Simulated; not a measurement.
The numbers below are computed, except where a source is named.
The berkelium ion Bk3+, 94 electrons, occupied as [Rn] 5f8.

Code: a radial shooting solver on a logarithmic mesh with Libxc functionals. Model: scalar-relativistic Kohn-Sham, PBE, spin-polarised, spherical densities, finite nucleus; open shells are filled with parallel spins first (spin-orbit coupling, left out, can overturn this in heavy ions); Fermi nuclear charge, rms radius 5.82 fm (estimated from 0.836 A^(1/3) + 0.57 fm).

Energy parts (hartree):
| part | energy |
|---|---|
| total | -32046.7254 |
| kinetic | 38539.5669 |
| electron-nucleus | -81808.5477 |
| Hartree | 11741.3868 |
| exchange-correlation | -519.1314 |

Orbitals (lengths in bohr, moments of r in powers of bohr):
1s up: occ. 1; eigenvalue (hartree) -4854.113; <r> 0.01260; <1/r> 135.3; <r^2> 0.0002247
1s down: occ. 1; eigenvalue (hartree) -4854.113; <r> 0.01260; <1/r> 135.3; <r^2> 0.0002247
2s up: occ. 1; eigenvalue (hartree) -927.4094; <r> 0.05285; <1/r> 31.93; <r^2> 0.003333
2s down: occ. 1; eigenvalue (hartree) -927.4086; <r> 0.05284; <1/r> 31.93; <r^2> 0.003332
2p up: occ. 3; eigenvalue (hartree) -755.9218; <r> 0.04999; <1/r> 25.86; <r^2> 0.003069
2p down: occ. 3; eigenvalue (hartree) -755.9210; <r> 0.04999; <1/r> 25.86; <r^2> 0.003069
3s up: occ. 1; eigenvalue (hartree) -238.9095; <r> 0.1365; <1/r> 11.71; <r^2> 0.02136
3s down: occ. 1; eigenvalue (hartree) -238.8815; <r> 0.1365; <1/r> 11.71; <r^2> 0.02136
3p up: occ. 3; eigenvalue (hartree) -191.8801; <r> 0.1419; <1/r> 10.02; <r^2> 0.02340
3p down: occ. 3; eigenvalue (hartree) -191.8505; <r> 0.1419; <1/r> 10.02; <r^2> 0.02340
3d up: occ. 5; eigenvalue (hartree) -154.2570; <r> 0.1295; <1/r> 9.236; <r^2> 0.01958
3d down: occ. 5; eigenvalue (hartree) -154.2337; <r> 0.1295; <1/r> 9.237; <r^2> 0.01958
4s up: occ. 1; eigenvalue (hartree) -63.49807; <r> 0.2939; <1/r> 5.129; <r^2> 0.09741
4s down: occ. 1; eigenvalue (hartree) -63.48030; <r> 0.2939; <1/r> 5.128; <r^2> 0.09743
4p up: occ. 3; eigenvalue (hartree) -48.16110; <r> 0.3188; <1/r> 4.448; <r^2> 0.1153
4p down: occ. 3; eigenvalue (hartree) -48.14649; <r> 0.3188; <1/r> 4.448; <r^2> 0.1153
4d up: occ. 5; eigenvalue (hartree) -33.84510; <r> 0.3298; <1/r> 4.016; <r^2> 0.1250
4d down: occ. 5; eigenvalue (hartree) -33.82877; <r> 0.3298; <1/r> 4.016; <r^2> 0.1250
4f up: occ. 7; eigenvalue (hartree) -19.09851; <r> 0.3214; <1/r> 3.677; <r^2> 0.1203
4f down: occ. 7; eigenvalue (hartree) -19.07194; <r> 0.3214; <1/r> 3.678; <r^2> 0.1202
5s up: occ. 1; eigenvalue (hartree) -15.25270; <r> 0.6018; <1/r> 2.351; <r^2> 0.4047
5s down: occ. 1; eigenvalue (hartree) -15.16575; <r> 0.6005; <1/r> 2.358; <r^2> 0.4029
5p up: occ. 3; eigenvalue (hartree) -10.39947; <r> 0.6801; <1/r> 2.011; <r^2> 0.5189
5p down: occ. 3; eigenvalue (hartree) -10.28676; <r> 0.6783; <1/r> 2.018; <r^2> 0.5162
5d up: occ. 5; eigenvalue (hartree) -5.58999; <r> 0.7886; <1/r> 1.685; <r^2> 0.7057
5d down: occ. 5; eigenvalue (hartree) -5.45593; <r> 0.7866; <1/r> 1.691; <r^2> 0.7027
5f up: occ. 7; eigenvalue (hartree) -1.22193; <r> 1.149; <1/r> 1.149; <r^2> 1.591
5f down: occ. 1; eigenvalue (hartree) -1.09009; <r> 1.178; <1/r> 1.131; <r^2> 1.692
6s up: occ. 1; eigenvalue (hartree) -3.07167; <r> 1.309; <1/r> 1.012; <r^2> 1.912
6s down: occ. 1; eigenvalue (hartree) -2.94938; <r> 1.321; <1/r> 1.001; <r^2> 1.949
6p up: occ. 3; eigenvalue (hartree) -1.89432; <r> 1.613; <1/r> 0.8011; <r^2> 2.915
6p down: occ. 3; eigenvalue (hartree) -1.80572; <r> 1.640; <1/r> 0.7851; <r^2> 3.016

The highest occupied level is 5f down at -29.663 eV. The electron density at the nucleus is 1.055e+07 e/bohr^3 (large components only). Spin moment in Bohr magnetons: 6. Summed over all electrons, <r^2> = 49.66 bohr^2, which gives a Langevin (diamagnetic) susceptibility term of -39.3 x 10^-6 cm^3/mol. The spin density at the nucleus is -18.79 e/bohr^3 (1s 0.05, 2s -3.10, 3s -23.49, 4s 22.44, 5s -85.22, 6s 70.52). The density falls to 0.001 e/bohr^3 at r = 3.40 bohr.

The calculation behind this needed 0.43 s of wall time on one thread (processor not recorded).
